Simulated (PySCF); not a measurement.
GeI3, charge +1, singlet, geometry from GFN2-xTB (a state made from the parent by changing its charge) (core potentials on I); PBE/def2-SVP in PySCF.

The PySCF input:
```python
from pyscf import gto, scf, dft

mol = gto.Mole()
mol.atom = '''
    I     2.303647   -0.964100    0.051481
    Ge    0.000000    0.000000    0.000000
    I    -1.987171   -1.513248   -0.012529
    I    -0.316475    2.477348   -0.038951
'''
mol.basis = 'def2-svp'
mol.ecp = {'I': 'def2-svp'}
mol.charge = 1
mol.spin = 0
mol.verbose = 4
mol.build()

mf = dft.RKS(mol)
mf.xc = 'pbe'
mf.grids.atom_grid = (99, 590)
mf.grids.prune = None
mf.kernel()
```

Output, abridged:

```
PySCF version 2.14.0

[INPUT] verbose = 4
[INPUT] num. atoms = 4
[INPUT] num. electrons = 106
[INPUT] charge = 1
[INPUT] spin (= nelec alpha-beta = 2S) = 0
[INPUT] symmetry False subgroup None
[INPUT] Mole.unit = angstrom
[INPUT] Symbol           X                Y                Z      unit          X                Y                Z       unit  Magmom
[INPUT]  1 I      2.303647000000  -0.964100000000   0.051481000000 AA    4.353261917676  -1.821884956693   0.097284990619 Bohr   0.0
[INPUT]  2 Ge     0.000000000000   0.000000000000   0.000000000000 AA    0.000000000000   0.000000000000   0.000000000000 Bohr   0.0
[INPUT]  3 I     -1.987171000000  -1.513248000000  -0.012529000000 AA   -3.755208952678  -2.859624278546  -0.023676378615 Bohr   0.0
[INPUT]  4 I     -0.316475000000   2.477348000000  -0.038951000000 AA   -0.598051075272   4.681509235239  -0.073606722278 Bohr   0.0

nuclear repulsion = 737.804454779669
number of shells = 42
number of NR pGTOs = 257
number of NR cGTOs = 110
basis = def2-svp
ecp = {'I': 'def2-svp'}

******** <class 'pyscf.dft.rks.RKS'> ********
method = RKS
initial guess = minao
damping factor = 0
level_shift factor = 0
DIIS = <class 'pyscf.scf.diis.CDIIS'>
diis_start_cycle = 1
diis_space = 8
diis_damp = 0
SCF conv_tol = 1e-09
SCF conv_tol_grad = None
SCF max_cycles = 50
direct_scf = True
direct_scf_tol = 1e-13
XC library pyscf.dft.libxc version 7.1.2
    S. Lehtola, C. Steigemann, M. J. T. Oliveira, and M. A. L. Marques,  SoftwareX 7, 1–5 (2018)
XC functionals = pbe
    J. P. Perdew, K. Burke, and M. Ernzerhof,  Phys. Rev. Lett. 77, 3865 (1996)
    J. P. Perdew, K. Burke, and M. Ernzerhof,  Phys. Rev. Lett. 78, 1396 (1997)
    J. P. Perdew, K. Burke, and M. Ernzerhof,  Phys. Rev. Lett. 77, 3865 (1996)
    J. P. Perdew, K. Burke, and M. Ernzerhof,  Phys. Rev. Lett. 78, 1396 (1997)
radial grids:
    Treutler-Ahlrichs [JCP 102, 346 (1995); DOI:10.1063/1.469408] (M4) radial grids

becke partition: Becke, JCP 88, 2547 (1988); DOI:10.1063/1.454033
pruning grids: None
grids dens level: 3
symmetrized grids: False
atomic radii adjust function: <function treutler_atomic_radii_adjust>
User specified grid scheme (99, 590)
small_rho_cutoff = 0
Set gradient conv threshold to 3.16228e-05
Initial guess from minao.
tot grids = 233640
init E= -2875.57361285738
  HOMO = -1.61899725428759  LUMO = -1.38649680644354  gap/eV = 6.32666
cycle= 1 E= -2964.36627643968  delta_E= -88.8  |g|= 5.56  |ddm|= 15.3
  HOMO = -0.211703743327347  LUMO = -0.184787659060702  gap/eV = 0.73242
cycle= 2 E= -2956.3575721928  delta_E= 8.01  |g|= 7.15  |ddm|= 19.9
  HOMO = -0.325671482321127  LUMO = -0.0784457275337473  gap/eV = 6.72736
cycle= 3 E= -2966.89755665175  delta_E= -10.5  |g|= 2.55  |ddm|= 16.2
  HOMO = -0.451443101227839  LUMO = -0.398957303717843  gap/eV = 1.42821
cycle= 4 E= -2968.1234243379  delta_E= -1.23  |g|=    2  |ddm|= 5.39
  HOMO = -0.41522150041768  LUMO = -0.352822698935346  gap/eV = 1.69796
cycle= 5 E= -2969.27593996907  delta_E= -1.15  |g|= 0.391  |ddm|= 1.97
  HOMO = -0.420721990680458  LUMO = -0.349614359480145  gap/eV = 1.93494
cycle= 6 E= -2969.321565543  delta_E= -0.0456  |g|= 0.046  |ddm|= 0.481
  HOMO = -0.417464073039444  LUMO = -0.347264904964776  gap/eV = 1.91022
cycle= 7 E= -2969.32218833688  delta_E= -0.000623  |g|= 0.0202  |ddm|= 0.0729
  HOMO = -0.418018117325536  LUMO = -0.347393593022293  gap/eV = 1.92179
cycle= 8 E= -2969.32224360726  delta_E= -5.53e-05  |g|= 0.00907  |ddm|= 0.0169
  HOMO = -0.418072666711381  LUMO = -0.34713831298017  gap/eV = 1.93022
cycle= 9 E= -2969.32227755558  delta_E= -3.39e-05  |g|= 0.000353  |ddm|= 0.0139
  HOMO = -0.418021727467318  LUMO = -0.3471079645264  gap/eV = 1.92966
cycle= 10 E= -2969.32227760084  delta_E= -4.53e-08  |g|= 0.000106  |ddm|= 0.000718
  HOMO = -0.418025291295062  LUMO = -0.347112411227698  gap/eV = 1.92964
cycle= 11 E= -2969.32227760338  delta_E= -2.54e-09  |g|= 7.34e-05  |ddm|= 0.000344
  HOMO = -0.418027854305861  LUMO = -0.347115144155026  gap/eV = 1.92963
cycle= 12 E= -2969.32227760605  delta_E= -2.66e-09  |g|= 2.43e-06  |ddm|= 0.000155
  HOMO = -0.418027716654712  LUMO = -0.347114973538761  gap/eV = 1.92963
cycle= 13 E= -2969.32227760604  delta_E= 4.55e-12  |g|= 1.24e-07  |ddm|= 3.9e-06
  HOMO = -0.41802773499404  LUMO = -0.347115013589904  gap/eV = 1.92963
Extra cycle  E= -2969.32227760605  delta_E= -1.32e-11  |g|= 2.95e-07  |ddm|= 6.33e-07
converged SCF energy = -2969.32227760605
```
